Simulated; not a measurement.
Th69+, 21 electrons, occupied as [Ar] 3d3. All-electron calculation, Dirac Kohn-Sham, LDA (Slater exchange, Perdew-Wang correlation), spin-unpolarised, spherical densities, finite nucleus; open shells fill j = l - 1/2 first; Fermi nuclear charge, rms radius 5.7848 fm. Program: a radial shooting solver on a logarithmic mesh with Libxc functionals.

Spin-orbit splittings of the eigenvalues, e(l+1/2) - e(l-1/2), with zeta = 2 splitting/(2l+1) and mean radii in bohr:

| shell | occ. | splitting (eV) | zeta (eV) | <r> j=l-1/2 | <r> j=l+1/2 |
|---|---|---|---|---|---|
| 2p | 6 | ? | ? | 0.04719 | 0.05694 |
| 3p | 6 | 894.3 | 596.2 | 0.1356 | 0.1509 |
| 3d | 3 | 193.5 | 77.41 | 0.1289 | 0.1334 |

Estimate the 2p splitting.

Answer. 3470 eV (zeta = 2313 eV).

Cost: the run behind this needed 0.06 s of wall time on one thread (processor not recorded).
